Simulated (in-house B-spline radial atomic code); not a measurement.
Ionisation energies along the 14-electron series, configuration [Ne] 3s2 3p2, as differences of self-consistent energies. NIST's values go from ground level to ground level; the uncertainty of those that are theory runs from under 0.1 % in few-electron ions to several per cent in heavy many-electron ones. Computed with a radial B-spline atomic code at the basis-set limit: non-relativistic Hartree-Fock, average of the configuration, point nuclei.

For ions that NIST doesn't list, the configuration is carried over from the isoelectronic series.

This level leaves out relativity, spin-orbit splitting included, which matters for heavy ions.

| ion | configuration after | ionisation energy (eV) | IE/(q+1)² (eV) | -ε less Coulomb ΔSCF (eV) | tabulated value (eV) | tabulated kind | computed minus tabulated (eV) |
| --- | --- | --- | --- | --- | --- | --- | --- |
| Am81+ | [Ne] 3s2 3p1 | 10848.1 | 1.6133 | 0.48386 | 12400 | tabulated theory | -1552 |
| Cm82+ | [Ne] 3s2 3p1 | 11106.1 | 1.6121 | 0.48409 | 12740 | tabulated theory | -1634 |
| Bk83+ | [Ne] 3s2 3p1 | 11367.0 | 1.611 | 0.48432 | 13090 | tabulated theory | -1723 |
| Cf84+ | [Ne] 3s2 3p1 | 11631.0 | 1.6098 | 0.48454 | 13450 | tabulated theory | -1819 |
| Es85+ | [Ne] 3s2 3p1 | 11898.0 | 1.6087 | 0.48475 | 13810 | tabulated theory | -1912 |
| Fm86+ | [Ne] 3s2 3p1 | 12168.0 | 1.6076 | 0.48497 | 14180 | tabulated theory | -2012 |
| Md87+ | [Ne] 3s2 3p1 | 12441.1 | 1.6065 | 0.48517 | 14560 | tabulated theory | -2119 |
| No88+ | [Ne] 3s2 3p1 | ? | ? | ? | ? | tabulated theory | ? |
| Lr89+ | [Ne] 3s2 3p1 | 12996.2 | 1.6045 | 0.48558 | 15300 | tabulated theory | -2304 |
| Rf90+ | [Ne] 3s2 3p1 | 13278.4 | 1.6035 | 0.48577 | 15800 | tabulated theory | -2522 |
| Db91+ | [Ne] 3s2 3p1 | ? | ? | ? | ? | tabulated theory | ? |
| Sg92+ | [Ne] 3s2 3p1 | 13851.7 | 1.6015 | 0.48615 | 16600 | tabulated theory | -2748 |
| Bh93+ | [Ne] 3s2 3p1 | 14142.9 | 1.6006 | 0.48634 | 17000 | tabulated theory | -2857 |
| Hs94+ | [Ne] 3s2 3p1 | 14437.1 | 1.5997 | 0.48652 | 17500 | tabulated theory | -3063 |
| Mt95+ | [Ne] 3s2 3p1 | 14734.3 | 1.5988 | 0.4867 | 17900 | tabulated theory | -3166 |
| Ds96+ | [Ne] 3s2 3p1 | 15034.6 | 1.5979 | 0.48687 | 18400 | tabulated theory | -3365 |
| Rg97+ | [Ne] 3s2 3p1 | 15337.8 | 1.597 | 0.48704 | - | - | - |
| Cn98+ | [Ne] 3s2 3p1 | ? | ? | ? | - | - | - |
| Fl100+ | [Ne] 3s2 3p1 | 16265.8 | 1.5945 | 0.48754 | - | - | - |
| Mc101+ | [Ne] 3s2 3p1 | 16581.2 | 1.5937 | 0.4877 | - | - | - |
| Lv102+ | [Ne] 3s2 3p1 | 16899.6 | 1.593 | 0.48786 | - | - | - |
| Ts103+ | [Ne] 3s2 3p1 | 17221.0 | 1.5922 | 0.48801 | - | - | - |
| Og104+ | [Ne] 3s2 3p1 | 17545.5 | 1.5914 | 0.48817 | - | - | - |

(1) Fill in the row of No88+.

(2) Fill in the row of Db91+.

(3) Fill in the row of Cn98+.

## Answers

(1) ionisation energy (eV): 12717.1; IE/(q+1)² (eV): 1.6055; -ε less Coulomb ΔSCF (eV): 0.48538; tabulated value (eV): 15000; computed minus tabulated (eV): -2283.

(2) ionisation energy (eV): 13563.5; IE/(q+1)² (eV): 1.6025; -ε less Coulomb ΔSCF (eV): 0.48596; tabulated value (eV): 16200; computed minus tabulated (eV): -2637.

(3) ionisation energy (eV): 15644.2; IE/(q+1)² (eV): 1.5962; -ε less Coulomb ΔSCF (eV): 0.48721.

Run times: 46 timed runs behind this took 0.02 to 0.05 s of wall time each (median 0.04 s), on one thread (processor not recorded).
